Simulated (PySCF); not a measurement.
Atoms are numbered as in `[F:1][C:2]([F:3])([F:4])[c:5]1[n:6][cH:7][cH:8][nH:9]1`; H(Xn) means a hydrogen on atom n.

Calculated, not measured (PySCF): coordinates at the GFN2-xTB level, σ from GIAO-PBE0/pcSseg-1. Equivalent nuclei averaged, one conformer, relativity neglected, isolated molecule.

Chemical shifts δ = σref − σ; 13C (186.93 ppm) and 1H (31.72 ppm) against TMS; CFCl3 for 19F (170.95 ppm); 15N (267.73 ppm) against NH3, all at this level.

```tsv
atoms	nucleus	count	δ (ppm)
H(C8)	1H	1	7.00
C5	13C	1	139.8
F1/F3/F4	19F	3	?
N9	15N	1	182.6
H(C7)	1H	1	7.51
C8	13C	1	120.0
C2	13C	1	128.4
H(N9)	1H	1	?
N6	15N	1	?
C7	13C	1	136.9
```

Problem. Complete the table.

Solution. 
- H(N9): 9.01 ppm, hydrogen on a pyrrole-type ring nitrogen; exchangeable, gas-phase position
- F1/F3/F4: -78.3 ppm, fluorine of a CF3 group
- N6: 311.5 ppm, pyridine-type nitrogen of an azole

OH/NH shifts are gas-phase values; hydrogen bonding in solution moves them, usually downfield. Shifts are as computed. Against solution values, carbons near 30 ppm lie about +3 ppm off and those near 130 ppm about +5 ppm. Of 1211 compounds with measured shifts, 218 miss one by over three times the rms of a fit or turn the order of signals round; such compounds aren't used in these exercises. Unscaled 19F shifts against computed CFCl3 carry errors that often reach 10 to 50 ppm. Experimental scales use liquid or dissolved standards, which lie at an offset from isolated NH3 (liquid NH3: subtract about 20 ppm). Unscaled 15N shifts of sp2 nitrogen come out 20 to 40 ppm too high even then.

Time and hardware: the PBE0/pcSseg-1 NMR shielding run behind this (12 atoms in its input) took 14 s on one thread (processor not recorded).
